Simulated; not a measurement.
The numbers below are computed, except where a source is named.
Minus the highest occupied eigenvalue as an estimate of the ionisation energy, Pu80+ to Pu93+. The LB94 potential has the -1/r tail that LDA and GGA lack but no energy functional. Level of theory: scalar-relativistic Kohn-Sham, LB94 model potential, spin-polarised, spherical densities, finite nucleus; open shells are filled with parallel spins first (spin-orbit coupling, left out, can overturn this in heavy ions); Fermi nuclear charge, rms radius 5.8948 fm (a radial shooting solver on a logarithmic mesh with Libxc functionals).

species  configuration     HOMO  -e(HOMO) (eV)  <r> (bohr)  IE, NIST (eV)    kind
Pu80+     [Ne] 3s2 3p2    3p up        11227.6       0.136          12060  theory
Pu81+     [Ne] 3s2 3p1    3p up        11399.1       0.135          12260  theory
Pu82+         [Ne] 3s2       3s        12724.9       0.133          12660  theory
Pu83+         [Ne] 3s1    3s up        12908.3       0.133          12840  theory
Pu84+             [Ne]       2p          27557      0.0511          26480  theory
Pu85+     [He] 2s2 2p5  2p down          28008      0.0508          26920  theory
Pu86+     [He] 2s2 2p4  2p down          28455      0.0506          27400  theory
Pu87+     [He] 2s2 2p3    2p up          29009      0.0503          27840  theory
Pu88+     [He] 2s2 2p2    2p up          29470      0.0500          32800  theory
Pu89+     [He] 2s2 2p1    2p up          29928      0.0498          33400  theory
Pu90+         [He] 2s2       2s          34256      0.0536          34100  theory
Pu91+         [He] 2s1    2s up          34720      0.0534          34626  theory
Pu92+             [He]       1s         136735      0.0132         136305  theory
Pu93+              1s1    1s up         138723      0.0131         138640  theory

Reference values: NIST Atomic Spectra Database (exp. = measured, semi-emp. = semi-empirical, theory = theoretical value adopted there). Open shells are spherical and high-spin; term and fine-structure splittings are not resolved. Spin-orbit splitting is averaged out at the scalar-relativistic level.

Cost: 14 timed runs behind this took 0.05 to 0.25 s of wall time each (median 0.15 s), on one thread (processor not recorded).
